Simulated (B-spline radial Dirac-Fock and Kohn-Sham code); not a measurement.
## How the binding energies of No¹²⁺ add up

System: nobelium as No¹²⁺, configuration 1s2 2s2 2p6 3s2 3p6 3d10 4s2 4p6 4d10 4f14 5s2 5p6 5d10 5f4 6s2 6p6 (tabulated as the ground configuration, which this calculation does not bear out); nuclear rms radius 5.8989 fm (A = 259).

Model: Dirac-Fock ΔSCF + Breit + QED. Program: an atomic code on a B-spline grid. Correlation and solid-state effects are left out. Energies are counted from the vacuum level.

All terms are in eV, carry their sign (relaxation lowers the binding energy) and add up to the binding energy; ⟨r⟩ is the mean radius of the orbital in the initial state.

| subshell | −ε (Koopmans) | relaxation | Breit | self-energy | vacuum polarisation | binding energy | ⟨r⟩ (bohr) |
| --- | --- | --- | --- | --- | --- | --- | --- |
| 1s | 150635.9 | -110.20 | -693.78 | -527.29 | 155.24 | 149459.9 | 0.012 |
| 2s | 29717.2 | -63.32 | -91.33 | -93.05 | 26.99 | 29496.5 | 0.048 |
| 2p1/2 | 28751.1 | -70.14 | -151.56 | -13.61 | 4.67 | 28520.5 | 0.038 |
| 2p3/2 | 22260.5 | -61.46 | -73.38 | -8.63 | -0.75 | 22116.2 | 0.050 |
| 3s | 8022.8 | -33.99 | -18.91 | -21.82 | 6.43 | 7954.5 | 0.125 |
| 3p1/2 | 7578.8 | -35.93 | -31.65 | -3.77 | 1.24 | 7508.7 | 0.117 |
| 3p3/2 | 6030.2 | -31.24 | -14.33 | -2.38 | -0.25 | 5982.0 | 0.138 |
| 3d3/2 | 5347.8 | -35.38 | -13.37 | 1.28 | -0.28 | 5300.1 | 0.118 |
| 3d5/2 | 5057.2 | -33.93 | -8.88 | 0.57 | -0.25 | 5014.7 | 0.124 |
| 4s | 2393.4 | -14.27 | -4.64 | -6.02 | 1.79 | 2370.3 | 0.270 |
| 4p1/2 | 2185.2 | -14.58 | -7.89 | -0.91 | 0.33 | 2162.1 | 0.266 |
| 4p3/2 | 1755.4 | -12.26 | -3.03 | -0.54 | -0.09 | 1739.5 | 0.305 |
| 4d3/2 | 1429.4 | -12.78 | -2.45 | 0.42 | -0.09 | 1414.5 | 0.298 |
| 4d5/2 | 1353.6 | -12.14 | -1.32 | 0.24 | -0.09 | 1340.3 | 0.309 |
| 4f5/2 | 924.3 | -13.42 | -0.26 | 0.41 | -0.07 | 910.9 | 0.291 |
| 4f7/2 | 903.2 | -13.07 | 0.25 | 0.33 | -0.07 | 890.7 | 0.296 |
| 5s | 758.3 | -4.54 | -1.15 | -1.64 | 0.49 | 751.4 | 0.544 |
| 5p1/2 | 667.6 | -4.38 | -1.94 | -0.19 | 0.08 | 661.2 | 0.558 |
| 5p3/2 | 551.7 | -3.43 | -0.62 | -0.10 | -0.03 | 547.5 | 0.631 |
| 5d3/2 | 413.7 | -3.08 | -0.39 | 0.14 | -0.03 | 410.4 | 0.676 |
| 5d5/2 | 395.5 | -2.84 | -0.13 | 0.10 | -0.03 | 392.6 | 0.699 |
| 5f | 240.6 | -1.99 | 0.17 | 0.10 | -0.02 | 238.9 | 0.823 |
| 6s | 283.7 | -0.72 | -0.31 | -0.46 | 0.14 | 282.4 | 1.070 |
| 6p1/2 | 247.0 | -0.70 | -0.50 | -0.05 | 0.02 | 245.8 | 1.125 |
| 6p3/2 | 215.6 | -0.47 | -0.15 | -0.02 | -0.01 | 215.0 | 1.260 |

For the deepest level, K (1s), the Breit terms make up -0.464 % of the binding energy, QED -0.249 % and orbital relaxation -0.074 %.
